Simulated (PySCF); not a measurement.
# Relativistic terms along the 4-electron series

Hartree-Fock calculated with PySCF 2.14 for the closed shells 1s1/2, 2s1/2, each ion in its own even-tempered s, p basis with a Gaussian nucleus. DC is four-component Dirac-Coulomb; Gaunt and Breit enter at first order (for levels, after relaxing the spinors in their mean field); X2C-1e keeps the bare 1/r₁₂; QED is absent.

Interval 2p3/2 − 2p1/2 (empty levels) in eV:

```
  ion  bare X2C-1e  screened X2C-1e       DC  DC+Breit  bare/DC+Breit  screened/DC+Breit
  O⁴⁺      0.07173          0.05378  0.05483   0.04783          1.500              1.124
Ca¹⁶⁺        5.321            4.785    4.846     4.636          1.148              1.032
Ga²⁷⁺        35.27            32.96    33.26     32.35          1.090              1.019
Tc³⁹⁺        142.5            135.7    136.7     134.0          1.064              1.013
Xe⁵⁰⁺        379.2            364.5    367.0     361.1          1.050              1.009
Tb⁶¹⁺        852.4            824.0    829.5     818.2          1.042              1.007
Os⁷²⁺         1718             1667     1679      1659          1.036              1.005
Ra⁸⁴⁺         3405             3313     3337      3301          1.031              1.003
Lr⁹⁹⁺         7464             7272     7338      7265          1.027              1.001
```

The bare one-electron operator overshoots most at low Z (ratio 1.50 for O⁴⁺, 1.03 for Lr⁹⁹⁺), because the two-electron spin-orbit terms, set mainly by the inner electrons, fall against the nuclear term as σ/Z; here (ratio − 1) × Z is 4.0 for the first ion and 2.8 for the last. From Z = 20 to 103 the DC+Breit interval grows as Z to the power 4.49.

Run times: 9 timed runs behind this took 58 s to 2.9 min of wall time each (median 1.7 min), on one thread of various Arm Neoverse and Intel Xeon processors. The hosts were shared, so the times are rough.
